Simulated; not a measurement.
Calculated with an electronic-structure code (gas phase, PBE0-D4/def2-TZVP geometries, no zero-point term in ΔE). CCSD(T)/CBS adds triple-zeta CCSD(T) − MP2 to the extrapolated MP2 energy (def2 sets, frozen cores). DFT in def2-TZVPP. HSE06 is defined as in plane-wave codes. For Br, Ge outer-core shells are correlated without core-valence functions, which leaves a few kJ/mol of doubt a bond. Scalar relativity is left out up to krypton.

`[F][GeH2][GeH3]` + `Brc1ccccc1` → `[GeH3][c]1ccccc1` + `[F][GeH2][Br]`  (formal exchange of groups at a Ge–Ge bond)

```csv
level,ΔE (kJ/mol),difference from CCSD(T)/CBS
BLYP-D4,-80.0,13.4
r2SCAN-D4,-86.7,6.7
PBE0-D4,-85.4,8.0
HSE06-D4,-85.4,8.0
ωB97M-V,-91.2,2.2
B2PLYP,-90.0,3.4
PBE-QIDH,-94.0,-0.6
revPBE,-76.1,17.3
r2SCANh,-88.1,5.3
r2SCAN0,-91.0,2.4
LC-ωPBE,-88.8,4.6
MP2/def2-SVP,-103.3,-9.9
CCSD/def2-SVP,-100.0,-6.6
CCSD(T)/def2-SVP,-98.4,-5.0
SCS-MP2/def2-TZVPP,-96.6,-3.2
MP2/CBS(def2),-96.4,-3.0
CCSD(T)/CBS,-93.4,0
```

Largest T1 diagnostic among the species: 0.012.

At CCSD(T), def2-SVP lies −5.0 kJ/mol from the extrapolated value and def2-TZVPP +0.0 kJ/mol. From r2SCAN to r2SCAN0 (25 % exact exchange), in def2-TZVPP and without D4, ΔE moves by −4.8 kJ/mol. In def2-TZVPP, CCSD(T) changes the Hartree–Fock value by +17.3 kJ/mol (the triples alone add +1.7 kJ/mol) and MP2 changes it by +14.3 kJ/mol.

CCSD(T)/CBS has its own doubt, a few kJ/mol and more with outer-core shells, so smaller differences from it don't rank the levels.

Wall times of runs on species here (5 to 15 atoms): BLYP-D4/def2-TZVPP single point (4 runs), 1.2 to 8.5 s each on 2 to 4 threads, plus one NVIDIA H100 GPU for 2 of the runs; PBE0-D4/def2-TZVP vibrational analysis (4 runs), 56 s to 3.5 min each on 2 to 4 threads, plus one NVIDIA H100 GPU for 2 of the runs. They ran on AMD EPYC 7R13 or Arm Neoverse V2 (where recorded). Some hosts and some GPUs were shared, so the times are rough. The program was a development build.
